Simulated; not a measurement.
Relaxation path of [Al(OH)3]+ (intended: bonds 3 Al–O, 3 H–O) (reference geometry (rough parent molecule geometry)). Level of theory: PBE/def2-TZVP, unrestricted.

```xyz
7

Al     0.0029    -0.0065     0.0011
O     -1.0792    -1.2648     0.0816
H     -1.9293    -1.4237    -0.3042
O     -0.3465     1.3229    -0.9269
H      0.0865     2.1373    -1.1466
O      1.4246    -0.0769     0.8504
H      1.8411    -0.6882     1.4446
```
Charge +1, spin multiplicity 2.

Energy above the end point at the optimiser's evaluations (trial steps that it rejected included):

(evaluation, kcal/mol): (1, 12.24); (2, 8.73); (3, 6.82); (4, 5.98); (5, 4.44); (6, 4.14); (7, 0.78); (8, 0.12); (9, 0.05); (10, 0.02); (11, 0.00); (12, 0.00)

Distances along the way (Å):

| evaluation | Al1–O4 | Al1–O6 | Al1–O2 |
|---|---|---|---|
| 1 | 1.66 | 1.66 | 1.66 |
| 3 | 1.72 | 1.71 | 1.72 |
| 5 | 1.73 | 1.71 | 1.73 |
| 7 | 1.71 | 1.69 | 1.71 |
| 9 | 1.70 | 1.70 | 1.70 |
| 12 | 1.70 | 1.69 | 1.69 |

Outcome: the intended bonds are there; minimum (Cs). <S²> = 0.75.
